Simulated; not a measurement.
Results of a calculation; reference values are marked as such.
The krypton ion Kr24+, configuration [Ne] 3s2 (the NIST ground configuration).

Code: a radial shooting solver on a logarithmic mesh with Libxc functionals. Model: scalar-relativistic Kohn-Sham, LB94 model potential, spin-polarised, spherical densities, finite nucleus; Fermi nuclear charge, rms radius 4.1884 fm.

Energy parts (hartree):
| part | energy |
|---|---|
| kinetic | 2481.99850 |
| electron-nucleus | -5238.01012 |
| Hartree | 405.02450 |
(The LB94 potential has no energy functional, so no total or exchange-correlation energy is given.)

Orbitals (lengths in bohr, moments of r in powers of bohr; r(90%) holds 90 % of the orbital's charge):
| orbital | occ. | eigenvalue (hartree) | r(90%) |
|---|---|---|---|
| 1s | 2 | -566.0702 | 0.0740 |
| 2s | 2 | -109.7292 | 0.278 |
| 2p | 6 | -102.1807 | 0.255 |
| 3s | 2 | -42.54837 | 0.646 |
| 3p | 0 | -40.22407 | 0.639 |
| 3d | 0 | -37.23131 | 0.584 |
| 4s | 0 | -22.68360 | 1.17 |
| 4f | 0 | -19.84104 | 1.02 |

The highest occupied level is 3s at -1157.8 eV. The density falls to 0.001 e/bohr^3 at r = 1.09 bohr. Summed over all electrons, <r^2> = 0.7112 bohr^2, which gives a Langevin (diamagnetic) susceptibility term of -0.563 x 10^-6 cm^3/mol. The electron density at the nucleus is 5.059e+04 e/bohr^3 (large components only).

Cost: the calculation behind this took 9.6 s on one thread (processor not recorded).
